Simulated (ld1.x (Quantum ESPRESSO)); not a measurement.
Plane-wave convergence, TM semilocal potential for uranium (U)

| Quantity | Value |
| --- | --- |
| Element | uranium |
| Generator | ld1.x (Quantum ESPRESSO) 7.5 |
| Type | norm-conserving Troullier–Martins (semilocal form) |
| Functional | LDA (PZ) |
| Relativity | scalar-relativistic |
| Frozen core | [Xe] 4f14 5d10 |
| Valence charge | 14 |
| Reference configuration | 5f2.5 6s2 6p6 6d1.5 7s2 7p0 |
| Partial waves | 6s (bound): rc 1.65 bohr; 6p (bound): rc 2.75 bohr; 6d (bound): rc 4.05 bohr; 5f (bound): rc 1.85 bohr |
| Local potential | the f channel |
| Core correction | none |

Occupied shells without a wave of their own: 7s. They enter only through the test configuration that unscreens the potential.

The pseudo-atom Hamiltonian at the reference potential is diagonalised in spherical Bessel functions j_l(qr) that vanish at 20 bohr, with q² up to the cutoff. All-electron valence levels (Ry): 6s -3.6361, 7s -0.3376, 6p -1.7935, 7p -0.0936, 6d -0.2102, 5f -0.3643.

Task: How do the lowest levels (Ry) of each channel move with the cutoff, and are there ghosts?

Result:

| cutoff (Ry) | s #1 | s #2 | s #3 | p #1 | p #2 | p #3 | d #1 | d #2 | f #1 | Σ f·Δε (mRy) |
| --- | --- | --- | --- | --- | --- | --- | --- | --- | --- | --- |
| 8 | -3.0950 | -0.2650 | 0.0114 | -1.7852 | -0.0988 | 0.0528 | -0.2071 | 0.0516 | 0.0862 | 2423.2 |
| 12 | -3.4098 | -0.3046 | 0.0054 | -1.7906 | -0.1024 | 0.0518 | -0.2101 | 0.0513 | 0.0862 | 1677.2 |
| 18 | -3.5815 | -0.3357 | 0.0009 | -1.7931 | -0.1025 | 0.0517 | -0.2101 | 0.0513 | 0.0861 | 1256.7 |
| 25 | -3.5931 | -0.3402 | 0.0002 | -1.7935 | -0.1026 | 0.0517 | -0.2102 | 0.0513 | 0.0858 | 1221.3 |
| 35 | -3.6090 | -0.3412 | 0.0001 | -1.7935 | -0.1026 | 0.0517 | -0.2102 | 0.0513 | 0.0572 | 1115.6 |
| 40 | -3.6225 | -0.3428 | -0.0001 | -1.7935 | -0.1026 | 0.0517 | -0.2102 | 0.0513 | -0.0345 | 856.3 |
| 50 | -3.6333 | -0.3446 | -0.0004 | -1.7935 | -0.1026 | 0.0517 | -0.2102 | 0.0513 | -0.2331 | 334.4 |
| 60 | -3.6342 | -0.3449 | -0.0004 | -1.7935 | -0.1026 | 0.0517 | -0.2102 | 0.0513 | -0.3178 | 120.2 |
| 80 | -3.6351 | -0.3449 | -0.0004 | -1.7935 | -0.1026 | 0.0517 | -0.2102 | 0.0513 | -0.3620 | 7.8 |
| 100 | -3.6360 | -0.3450 | -0.0004 | -1.7935 | -0.1026 | 0.0517 | -0.2102 | 0.0513 | -0.3641 | 0.5 |
| 120 | -3.6360 | -0.3451 | -0.0004 | -1.7935 | -0.1026 | 0.0517 | -0.2102 | 0.0513 | -0.3642 | 0.4 |
| 400 | -3.6361 | -0.3451 | -0.0004 | -1.7935 | -0.1026 | 0.0517 | -0.2102 | 0.0513 | -0.3642 | 0.0 |

Result: no extra level below or beside the all-electron valence levels (s, p, d, f tested); the semilocal form is local in each channel, so this says nothing of the separable form that plane-wave codes build from it; 10 mRy is reached at 80 Ry and 1 mRy at 100 Ry.

4 of 9 tests not solved or not reliable.

Time and hardware: the calculation behind this needed 5.5 s of wall time on one thread (processor not recorded).
